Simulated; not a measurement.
Valence configurations of Cn I (all share [Rn]). All-electron calculation, Dirac Kohn-Sham, PBEsol, spin-unpolarised, spherical densities, finite nucleus; open shells fill j = l - 1/2 first; Fermi nuclear charge, rms radius 6.07 fm (estimated from 0.836 A^(1/3) + 0.57 fm). Program: a radial shooting solver on a logarithmic mesh with Libxc functionals. Energies are relative to 5f14 6d10 7s2; eigenvalues in eV.

| valence | E (eV) | e(5f5/2) | e(5f7/2) | e(6d3/2) | e(6d5/2) | e(7p1/2) |
|---|---|---|---|---|---|---|
| 5f14 6d10 7s2 | 0.000 | -75.072 | -68.753 | -10.197 | -7.013 | - |
| 5f14 6d9.5 7s2 7p0.5 | 2.287 | -76.564 | -70.244 | -11.340 | -8.077 | -3.232 |
| 5f14 6d9 7s2 7p1 | 4.845 | -78.050 | -71.728 | -12.455 | -9.113 | -3.724 |
| 5f14 6d10 7s1 7p1 | 6.765 | -76.396 | -70.077 | -11.393 | -8.159 | -3.423 |
| 5f14 6d10 7p2 | 13.722 | -77.609 | -71.290 | -12.470 | -9.189 | -4.048 |
| 5f13.5 6d10 7s2 7p0.5 | 34.066 | -79.874 | -73.478 | -11.925 | -8.527 | -3.244 |
| 5f13 6d10 7s2 7p1 | 70.246 | -84.738 | -78.264 | -13.681 | -10.071 | -3.765 |
| 5f13 6d9.5 7s2 7p1.5 | 73.544 | -86.275 | -79.799 | -14.826 | -11.138 | -4.252 |

A standard periodic table (an extrapolation for this element) lists [Rn] 5f14 6d10 7s2 as the ground configuration; this level of theory agrees among the configurations tried. The energies are those of spherical spin-averaged densities, not of single terms.

Cost: 8 timed runs behind this took 0.23 to 0.24 s of wall time each (median 0.24 s), on one thread (processor not recorded).
